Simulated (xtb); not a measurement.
xtb input:

```bash
xtb mol.xyz --gfn 1 --opt tight --chrg 0 --uhf 0
```
mol.xyz:
```
2

Cl    -0.00000000    -0.00000000    -1.45740920
Br     0.00000000     0.00000000     0.70788447
```

Problem. Predict the final energy.

Solution. -8.11767 Eh (GFN1-xTB).
